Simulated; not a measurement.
Results of a calculation; reference values are marked as such.
Species: V III. Configuration: [Ar] 3d2.75 4d0.25 (fractional occupations, a model configuration). Code: a radial shooting solver on a logarithmic mesh with Libxc functionals. Model: scalar-relativistic Kohn-Sham, SCAN, spin-unpolarised, spherical densities, finite nucleus; meta-GGA in the generalised Kohn-Sham scheme; Fermi nuclear charge, rms radius 3.6002 fm.

Unscreened Slater integrals over Kohn-Sham orbitals (cm^-1).

\begin{tabular}{lr}
integral & value \\ \hline
F0(4d,4d) & 39321 \\
F2(4d,4d) & 20904 \\
F4(4d,4d) & 14056 \\
F0(4d,3d) & 52282 \\
F2(4d,3d) & 8914.1 \\
F4(4d,3d) & 3902.2 \\
G0(4d,3d) & 3894.7 \\
G2(4d,3d) & 3794.8 \\
G4(4d,3d) & 2716.7 \\
F0(4d,3p) & 53323 \\
F2(4d,3p) & 7484.2 \\
G1(4d,3p) & 4557.0 \\
G3(4d,3p) & 3139.2 \\
F0(4d,3s) & 53635 \\
G2(4d,3s) & 4001.2 \\
F0(3d,3d) & 158100 \\
F2(3d,3d) & 72983 \\
F4(3d,3d) & 45375 \\
F0(3d,3p) & 174570 \\
F2(3d,3p) & 82316 \\
G1(3d,3p) & 102590 \\
G3(3d,3p) & 61821 \\
F0(3d,3s) & 179300 \\
G2(3d,3s) & 77629 \\
F0(3p,3p) & 196250 \\
F2(3p,3p) & 98690 \\
F0(3p,3s) & 202250 \\
G1(3p,3s) & 134600 \\
F0(3s,3s) & 208890 \\
\end{tabular}

Derived for the open shells (J is the average intra-shell exchange parameter used in DFT+U). 3d: Racah B = F2/49 - 5 F4/441 = 975.0 cm^-1, C = 35 F4/441 = 3601 cm^-1, C/B = 3.69, F4/F2 = 0.622, J = (F2 + F4)/14 = 8454 cm^-1. 4d: Racah B = F2/49 - 5 F4/441 = 267.3 cm^-1, C = 35 F4/441 = 1116 cm^-1, C/B = 4.17, F4/F2 = 0.672, J = (F2 + F4)/14 = 2497 cm^-1.

The calculation behind this took 0.08 s on one thread (processor not recorded).
